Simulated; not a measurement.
Cost and result for the atomization energy of `F[SiH]1BCO1` (9 atoms, 9 bonds).

```tsv
atom	x (Å)	y (Å)	z (Å)
F1	-2.379	-0.195	0.766
Si2	-1.198	0.402	-0.130
B3	0.614	0.600	0.728
C4	0.922	-0.608	-0.229
O5	-0.347	-0.785	-0.924
H6	-1.858	1.358	-1.053
H7	1.321	1.173	1.492
H8	1.727	-0.411	-0.951
H9	1.198	-1.532	0.300
```

The species carries charge 0 and has multiplicity 1. All single points use the PBE0-D4/def2-TZVP geometry. Program: an electronic-structure code. All runs use 2 threads of an Intel Xeon 6975P-C on a shared host. Times are those of one run each, without the atoms' runs, and a repeat can differ threefold. Electronic energies, without spin–orbit coupling; frozen cores. CCSD(T)/CBS adds CCSD(T) − MP2 in def2-TZVPP to the MP2 limit, and its time is that of the two runs behind it. T1 = 0.013. B3LYP takes the VWN-RPA correlation (the form of Gaussian; ORCA's B3LYP/G). HSE06 is the plane-wave form, built on full-range PBE exchange.

CCSD(T)/CBS is a level of theory with its own doubt, some kJ/mol a heavy atom from the limit and from the frozen cores, so smaller differences don't rank the functionals.

| level | functions | atomization (kJ/mol) | difference from CCSD(T)/CBS | per bond |
| --- | --- | --- | --- | --- |
| B2PLYP/def2-TZVPP | 222 | 3440.9 | -34.3 | -3.8 |
| CCSD(T)/def2-SVP | 94 | 3237.6 | -237.6 | -26.4 |
| B3LYP-D4/def2-TZVPP (with forces) | 222 | 3465.7 | -9.5 | -1.1 |
| CCSD(T)/CBS(def2) | – | 3475.2 | 0.0 | 0.0 |
| CCSD(T)/def2-TZVPP | 222 | 3377.1 | -98.1 | -10.9 |
| ωB97X-V/def2-TZVPP | 222 | 3495.4 | 20.2 | 2.2 |
| MP2/def2-QZVPP | 418 | 3531.6 | 56.4 | 6.3 |
| r2SCAN-D4/def2-TZVPP (with forces) | 222 | 3495.8 | 20.6 | 2.3 |
| revPBE-D4/def2-TZVPP | 222 | 3446.0 | -29.2 | -3.2 |
| HSE06-D4/def2-TZVPP | 222 | 3477.0 | 1.8 | 0.2 |
| BLYP-D4/def2-TZVPP | 222 | 3464.9 | -10.3 | -1.2 |
| PBE0-D4/def2-TZVPP | 222 | 3474.5 | -0.7 | -0.1 |
| LDA (SPW92)/def2-TZVPP | 222 | 4000.0 | 524.8 | 58.3 |

Q: Order the runs by time, with rough figures. (An estimate is asked.)

A: The calculation gave: LDA (SPW92)/def2-TZVPP 1 s; BLYP-D4/def2-TZVPP 2 s; revPBE-D4/def2-TZVPP 2.2 s; HSE06-D4/def2-TZVPP 2.4 s; PBE0-D4/def2-TZVPP 2.6 s; CCSD(T)/def2-SVP 3.1 s; r2SCAN-D4/def2-TZVPP (with forces) 3.4 s; B3LYP-D4/def2-TZVPP (with forces) 3.6 s; B2PLYP/def2-TZVPP 4 s; ωB97X-V/def2-TZVPP 5.5 s; MP2/def2-QZVPP 17 s; CCSD(T)/def2-TZVPP 43 s; CCSD(T)/CBS(def2) 59 s.

From BLYP to BHLYP (50 % exact exchange), in def2-TZVPP and without D4, the atomization energy moves by −85.5 kJ/mol: exact exchange takes away binding that semilocal exchange gives to molecules. In def2-TZVPP, CCSD(T) changes the Hartree–Fock value by +821.4 kJ/mol (the triples alone add +53.0 kJ/mol) and MP2 changes it by +916.7 kJ/mol; breaking electron pairs costs correlation energy, which Hartree–Fock lacks. The D4 term adds +27.7 kJ/mol with B3LYP and +14.2 kJ/mol with PBE0; it sums over pairs of atoms, weighted by their polarisabilities, and B3LYP, whose exchange is more repulsive, gets the larger term.
